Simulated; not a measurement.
The numbers below are computed, except where a source is named.
Species: Mo4+. Configuration: [Kr] 4d2. Level of theory: scalar-relativistic Kohn-Sham, BLYP, spin-polarised, spherical densities, finite nucleus; open shells are filled with parallel spins first (spin-orbit coupling, left out, can overturn this in heavy ions); Fermi nuclear charge, rms radius 4.4091 fm (a radial shooting solver on a logarithmic mesh with Libxc functionals).

Normalised radial functions P(r) = r R(r), r in bohr:

```
   r/bohr * 3d down, o 4d up (the largest magnitude, 1.57, reaches the edge; | marks zero, & curves that meet)
 0.004819                             &
 0.006377                             &
 0.008437                             &
  0.01116                             &
  0.01477                             &
  0.01954                             &
  0.02565                             &
  0.03394                             o*
  0.04491                             o*
  0.05942                             |o *
  0.07862                             | o  *
    0.104                             |  o     *
   0.1376                             |   o         *
   0.1807                             |     o            *
    0.239                             |      o                 *
   0.3163                             |      o                   *
   0.4185                             |   o                    *
   0.5537                            o|                  *
   0.7326                     o       |          *
   0.9694                o            |    *
    1.272              o              | *
    1.684                o            *
    2.228                    o        *
    2.947                         o   *
      3.9                            o*
     5.16                             &
    6.827                             &
```

3d down: eigenvalue -269.55 eV, 0 radial nodes, <r> = 0.415 bohr, 90 % of the charge inside 0.663 bohr. 4d up: eigenvalue -46.935 eV, 1 radial node at r = 0.524 bohr, <r> = 1.52 bohr, 90 % of the charge inside 2.31 bohr.

Timing: the calculation behind this took 0.26 s (wall time) on one thread of Arm Neoverse N1. The host was shared, so the time is rough.
